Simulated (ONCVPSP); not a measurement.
## Building the ONCV potential for antimony (Sb) (PBE, fully relativistic).

antimony (Sb), optimised norm-conserving Vanderbilt (ONCV), made with ONCVPSP 4.0.1 (PBE, fully relativistic). Core [Kr], reference 4d10 5s2 5p2.5 (charge +0.5). Waves: 5s: rc 1.40 bohr, ncon 5, nbas 8, qcut 4.7 1/bohr, 2 projectors, debl 0.5 Ha; 5p: rc 2.05 bohr, ncon 5, nbas 9, qcut 4.9 1/bohr, 3 projectors, debl 1.8 Ha; 4d: rc 1.15 bohr, ncon 4, nbas 8, qcut 16.7 1/bohr, 2 projectors, debl 3.2 Ha. Local part: polynomial inside 0.75 bohr (lpopt 3, dvloc0 0 Ha). Core correction: Teter function, fcfact 2.5, rcfact 1.8.

Open shells are filled in proportion to 2j + 1.

All-electron outer shells of the reference configuration (PBE, scalar-relativistic, ld1.x):

```
shell  level (eV)  outermost node (bohr)  outermost maximum (bohr)
   4s     -152.90                   0.39                      0.73
   4p     -105.85                   0.39                      0.76
   4d      -37.56                   0.38                      0.84
   5s      -16.59                   0.95                      1.88
   5p       -8.27                   1.04                      2.29
```

Task: Does the generator finish with these settings?

Result: No. ONCVPSP 4.0.1 stopped with "optimize: ERROR ps0norm > uunorm, code will stop": the continuity conditions at rc already need more norm inside rc than the all-electron wave has, so norm conservation cannot be met. It happened in the s channel.

The ONCVPSP run behind this lasted 0.32 s of wall time on one thread (processor not recorded).
